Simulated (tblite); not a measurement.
Parent: `[N:1]#[C:2][SiH:3]1[SiH2:4][CH2:5][SiH2:6]1`, C2H7NSi3.

Structures optimised with GFN2-xTB, isolated species. One conformer each, not checked by frequencies here.

| coordinate of the parent | value |
| --- | --- |
| N1≡C2 | 1.148 Å |
| C2–Si3 | 1.864 Å |
| Si3–Si4 | 2.350 Å |
| Si4–C5 | 1.934 Å |
| C5–Si6 | 1.934 Å |
| Si3–Si6 | 2.349 Å |
| N1–C2–Si3 | 178.0° |
| C2–Si3–Si4 | 114.2° |
| C2–Si3–Si6 | 114.1° |
| Si4–Si3–Si6 | 81.4° |
| Si3–Si4–C5 | 86.9° |
| Si4–C5–Si6 | 104.8° |
| Si3–Si6–C5 | 86.9° |

Task: How does the shared frame change in `[CH3:1][C:2]#[C:3][Si:4]1([C:5]#[N:6])[SiH2:7][CH2:8][SiH2:9]1`, C5H9NSi3? Atoms pair as N1 = N6, C2 = C5, Si3 = Si4, Si4 = Si7, C5 = C8, Si6 = Si9 (parent first).

Result: 
| parent | relative | value in the relative | change |
| --- | --- | --- | --- |
| N1≡C2 | N6≡C5 | 1.147 Å | -0.001 |
| C2–Si3 | C5–Si4 | 1.871 Å | +0.007 |
| Si3–Si4 | Si4–Si7 | 2.353 Å | +0.003 |
| Si4–C5 | Si7–C8 | 1.935 Å | +0.001 |
| C5–Si6 | C8–Si9 | 1.935 Å | +0.001 |
| Si3–Si6 | Si4–Si9 | 2.353 Å | +0.004 |
| N1–C2–Si3 | N6–C5–Si4 | 177.8° | -0.2 |
| C2–Si3–Si4 | C5–Si4–Si7 | 115.7° | +1.5 |
| C2–Si3–Si6 | C5–Si4–Si9 | 115.6° | +1.5 |
| Si4–Si3–Si6 | Si7–Si4–Si9 | 81.7° | +0.3 |
| Si3–Si4–C5 | Si4–Si7–C8 | 86.4° | -0.5 |
| Si4–C5–Si6 | Si7–C8–Si9 | 105.4° | +0.6 |
| Si3–Si6–C5 | Si4–Si9–C8 | 86.4° | -0.5 |

Of the parent's bonds, C2–Si3 changes most (+0.007 Å). Bonds of the relative outside the shared frame: C1–C2 1.444, C2≡C3 1.207, C3–Si4 1.846 Å.

Task: How does the shared frame change in `[N:1]#[C:2][Si:3]1([C:4]#[N:5])[SiH2:6][CH2:7][SiH2:8]1`, C3H6N2Si3? Atoms pair as N1 = N1, C2 = C2, Si3 = Si3, Si4 = Si6, C5 = C7, Si6 = Si8 (parent first).

Result: 
| parent | relative | value in the relative | change |
| --- | --- | --- | --- |
| N1≡C2 | N1≡C2 | 1.147 Å | -0.001 |
| C2–Si3 | C2–Si3 | 1.868 Å | +0.004 |
| Si3–Si4 | Si3–Si6 | 2.356 Å | +0.006 |
| Si4–C5 | Si6–C7 | 1.935 Å | +0.001 |
| C5–Si6 | C7–Si8 | 1.935 Å | +0.001 |
| Si3–Si6 | Si3–Si8 | 2.356 Å | +0.007 |
| N1–C2–Si3 | N1–C2–Si3 | 176.6° | -1.4 |
| C2–Si3–Si4 | C2–Si3–Si6 | 119.1° | +4.9 |
| C2–Si3–Si6 | C2–Si3–Si8 | 119.1° | +5.0 |
| Si4–Si3–Si6 | Si6–Si3–Si8 | 82.1° | +0.7 |
| Si3–Si4–C5 | Si3–Si6–C7 | 85.9° | -1.0 |
| Si4–C5–Si6 | Si6–C7–Si8 | 106.1° | +1.3 |
| Si3–Si6–C5 | Si3–Si8–C7 | 85.9° | -1.0 |

Of the parent's bonds, Si3–Si4 and Si3–Si6 change most and about equally (+0.006 to +0.007 Å). Bonds of the relative outside the shared frame: Si3–C4 1.868, C4≡N5 1.147 Å.

These are computed values.

Timing: 3 timed runs behind this (GFN2-xTB geometry optimisation; inputs of 13 to 18 atoms) needed 0.9 to 1 s of wall time each, on one thread of various Arm Neoverse processors. The hosts were shared with other jobs.
